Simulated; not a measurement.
Results of a calculation; reference values are marked as such.
Dispersion coefficients C6 (hartree bohr^6) between ground-configuration atoms and ions, from the Casimir-Polder integral (3/pi) of alpha_A(iw) alpha_B(iw). Code: a radial shooting solver on a logarithmic mesh with Libxc functionals. Model: scalar-relativistic Kohn-Sham, PBE, spin-unpolarised, spherical densities, finite nucleus; Fermi nuclear charge, rms radius of each element as measured or else 0.836 A^(1/3) + 0.57 fm. Response by self-consistent Sternheimer equations with the Hartree and adiabatic LDA kernel, the relativistic mass of each level held fixed and spin-orbit coupling left out. For heavy and open-shell atoms this level of theory can miss by tens of per cent.

| C6 | Pr | Co3+ | Sn | Ra+ | S+ | Ti |
|---|---|---|---|---|---|---|
| Pr | 3557 |  |  |  |  |  |
| Co3+ | 72.11 | 4.717 |  |  |  |  |
| Sn | 1536 | 42.27 | 734.8 |  |  |  |
| Ra+ | 1953 | 49.51 | 894.0 | 1111 |  |  |
| S+ | 351.4 | 14.22 | 189.3 | 221.8 | 56.69 |  |
| Ti | 1959 | 44.06 | 885.7 | 1101 | 211.9 | 1104 |

Static polarisabilities (bohr^3): Pr ([Xe] 4f3 6s2) 206.6, Co3+ ([Ar] 3d6) 1.950, Sn ([Kr] 4d10 5s2 5p2) 66.98, Ra+ ([Rn] 7s1) 98.91, S+ ([Ne] 3s2 3p3) 11.37, Ti ([Ar] 3d2 4s2) 96.80. The combination rule 2 Ca Cb / ((alpha_b/alpha_a) Ca + (alpha_a/alpha_b) Cb) gives 1529 for Sn-Pr, against 1536 from the integral.

Time and hardware: 6 timed runs behind this took 0.32 to 1.2 s of wall time each (median 0.66 s), on one thread (processor not recorded).
